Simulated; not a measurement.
Basis-set series for C$_{2}$H$_{8}$BClSe. Charge 0, multiplicity 1. The bonds changed during the relaxation, so this is another structure than the one it started from. The geometry is a stationary point of PBE0-D4/def2-TZVP. It is one conformer, not always the lowest.

```xyz
13

C     0.2073    0.9477    1.3130
B     0.1305   -0.4094    0.5481
C     1.2607   -0.9672   -0.3707
Cl   -1.2158   -1.5048    0.9516
Se   -1.4962    0.9533   -2.0197
H    -0.7675    1.3464    1.5966
H     0.7524    0.7622    2.2495
H     0.7701    1.7067    0.7660
H     1.9851   -1.4782    0.2794
H     0.9136   -1.7099   -1.0902
H     1.8066   -0.1779   -0.8912
H    -1.7718   -0.4585   -2.3057
H    -2.5749    0.9896   -1.0268
```

```csv
functional,basis,functions,energy (Eh),HOMO (eV),LUMO (eV)
PBE0-D4,def2-TZVPP,295,-2967.17096,-7.27,-0.55
PBE0-D4,def2-QZVPP,570,-2967.24116,-7.29,-0.63
ωB97M-V,def2-TZVPP,295,-2967.50763,-9.46,1.45
ωB97M-V,def2-QZVPP,570,-2967.57553,-9.48,1.17
```

Question: Give the rows for def2-SVP. (An estimate is asked.)

Answer: the program gave:
| functional | basis | functions | energy (Eh) | HOMO (eV) | LUMO (eV) |
| --- | --- | --- | --- | --- | --- |
| PBE0-D4 | def2-SVP | 132 | -2966.60583 | -7.12 | -0.32 |
| ωB97M-V | def2-SVP | 132 | -2966.93682 | -9.30 | 1.76 |

Positive LUMOs are unbound and depend on the basis. Scalar relativity is left out up to krypton.

Wall-clock times of runs on this molecule (13 atoms): PBE0-D4/def2-SVP single point, 4 s; PBE0-D4/def2-TZVPP single point, 16 s; PBE0-D4/def2-QZVPP single point, 32 s; wB97M-V/def2-TZVPP single point, 38 s; wB97M-V/def2-QZVPP single point, 69 s; PBE0-D4/def2-TZVP vibrational analysis, 12 min. They ran on 4 threads of AMD EPYC 7571. The hosts were shared, and the program was a development build.
